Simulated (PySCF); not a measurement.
**From computed data to an observable: chemical shift, span and skew from a shielding tensor**

Ga(H)(Me)2(OH2) (C2H9GaO), SMILES O.[CH3][GaH][CH3] (of its parts, which are bonded in the computed structure), neutral, multiplicity 1. Atoms are numbered in the order given.

```xyz
13

Ga    -0.2348     0.2285     0.2373
H     -1.2593    -0.0281     1.4316
C      1.6782     0.5737     0.7117
H      2.0171    -0.0138     1.5819
H      1.8131     1.6370     0.9745
H      2.3545     0.3679    -0.1358
C     -0.9236     0.8186    -1.5317
H     -1.1899     1.8889    -1.4978
H     -1.8292     0.2635    -1.8241
H     -0.1656     0.6898    -2.3212
O      0.0658    -1.9531    -0.1508
H     -0.4948    -2.4454     0.4672
H      0.9773    -2.1737     0.0935
```

Coordinates come from a B3LYP-D3(BJ)/def2-SVP optimisation. The structure was generated by enumeration; whether it is a known compound was not checked.

GIAO shieldings from PBE/pcSseg-1 (PySCF), non-relativistic, no solvent. The symmetric part of the tensor of C3 has the principal values 171.0, 187.8, 192.1 ppm. The same nucleus in TMS has σ = 182.0 ppm at this level (PySCF, at its B3LYP-D3(BJ)/def2-TZVP geometry).

Problem. Work out the isotropic shielding, the ¹³C shift against TMS, the span and the skew.

Solution. 
σ(iso) = (σ11 + σ22 + σ33)/3 = 183.6 ppm. δ = σ(ref) − σ(iso) = 182.0 − (183.6) = -1.6 ppm.
Span Ω = σ33 − σ11 = 21.1 ppm. Skew κ = 3(σ(iso) − σ22)/Ω = -0.59. Tumbling in solution averages the tensor to δ; in a static solid the shielding alone would spread this spin-1/2 line over Ω.
